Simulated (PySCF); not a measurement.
CH6AlFO, neutral, multiplicity 1.

```xyz
10

Al     0.9937     0.0956     0.5282
H      1.4326    -1.3925     0.8591
H      1.9849     1.2287     0.0105
F     -0.3215     0.6501     1.4441
C     -1.3561    -0.6897    -1.0935
O     -0.0330    -0.1177    -1.1609
H     -2.0198    -0.0527    -0.4927
H     -1.2432    -1.6639    -0.6017
H     -1.7463    -0.8349    -2.1105
H     -0.0316     0.7010    -1.6801
```

Geometry: B3LYP-D3(BJ)/def2-SVP.

Method: PBE0/pcSseg-1 in PySCF. Non-relativistic, no solvent.

Computed absolute GIAO shielding of each atom: isotropic value and principal components (ppm):
```json
[
 {"atom": "Al1", "σ(iso)": "437.6", "σ11": "381.8", "σ22": "417.2", "σ33": "513.9", "span": "132.1"},
 {"atom": "H2", "σ(iso)": "27.3", "σ11": "24.4", "σ22": "25.1", "σ33": "32.3", "span": "7.9"},
 {"atom": "H3", "σ(iso)": "27.4", "σ11": "24.3", "σ22": "25.2", "σ33": "32.6", "span": "8.2"},
 {"atom": "F4", "σ(iso)": "368.4", "σ11": "303.0", "σ22": "390.3", "σ33": "411.8", "span": "108.8"},
 {"atom": "C5", "σ(iso)": "128.4", "σ11": "99.0", "σ22": "105.0", "σ33": "181.3", "span": "82.3"},
 {"atom": "O6", "σ(iso)": "306.7", "σ11": "274.0", "σ22": "289.4", "σ33": "356.8", "span": "82.8"},
 {"atom": "H7", "σ(iso)": "27.0", "σ11": "22.7", "σ22": "26.0", "σ33": "32.3", "span": "9.5"},
 {"atom": "H8", "σ(iso)": "27.4", "σ11": "24.3", "σ22": "25.2", "σ33": "32.7", "span": "8.4"},
 {"atom": "H9", "σ(iso)": "27.5", "σ11": "23.5", "σ22": "25.4", "σ33": "33.5", "span": "10.0"},
 {"atom": "H10", "σ(iso)": "29.2", "σ11": "19.8", "σ22": "25.6", "σ33": "42.1", "span": "22.4"}
]
```
